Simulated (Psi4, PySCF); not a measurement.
RKS-B3LYP/6-31G* against SAPT0 for weakly bound pairs: interaction energy at the lowest point of the other level's approach curve.

Values in kJ/mol, from Psi4 and PySCF. Where two bases are given, the first is that of RKS-B3LYP/6-31G*. SAPT0 is a level with its own limits. RKS-B3LYP/6-31G* carries no counterpoise correction, SAPT0 does. The orientations were chosen at GFN2-xTB, which favours that level's own wells.

```
system                                                      basis  RKS-B3LYP/6-31G*  SAPT0  RKS-B3LYP/6-31G* − SAPT0
-------------------------------------------  --------------------  ----------------  -----  ------------------------
C=O.[SiH3][SiH3] singlet                     6-31G* / jun-cc-pVDZ              -6.3   -6.5                       0.2
CCl.[SiH3][SiH3] singlet                     6-31G* / jun-cc-pVDZ              -0.9   -5.0                       4.1
C1CC1.CCl singlet                            6-31G* / jun-cc-pVDZ              -2.8   -6.2                       3.4
BrBr.[GeH4] singlet                          6-31G* / jun-cc-pVDZ               1.0   -2.5                       3.4
F[Si](F)(F)F.Fc1c(F)c(F)c(F)c(F)c1F singlet  6-31G* / jun-cc-pVDZ              -2.7   -2.5                      -0.2
O=S=O.[SiH3][SiH3] singlet                   6-31G* / jun-cc-pVDZ              -2.3   -4.0                       1.7
ClCl.[GeH4] singlet                          6-31G* / jun-cc-pVDZ               0.4   -0.4                       0.8
Br.ClB(Cl)Cl singlet                         6-31G* / jun-cc-pVDZ              -1.8   -3.2                       1.4
C.CO singlet                                 6-31G* / jun-cc-pVDZ              -5.0   -2.6                      -2.3
C.C#N singlet                                6-31G* / jun-cc-pVDZ              -0.9   -1.6                       0.7
```

**Question.** What do these rows say about the size and sign of the difference from SAPT0?

**Answer.** The mean difference from SAPT0 is 1.3 kJ/mol (median 1.1) and the mean absolute one 1.8 kJ/mol (median 1.5); RKS-B3LYP/6-31G* lies above in 8 and below in 2 of 10 cases. It is closest for C=O.[SiH3][SiH3] singlet (0.2), F[Si](F)(F)F.Fc1c(F)c(F)c(F)c(F)c1F singlet (-0.2), C.C#N singlet (0.7) and furthest off for CCl.[SiH3][SiH3] singlet (4.1), BrBr.[GeH4] singlet (3.4), C1CC1.CCl singlet (3.4).
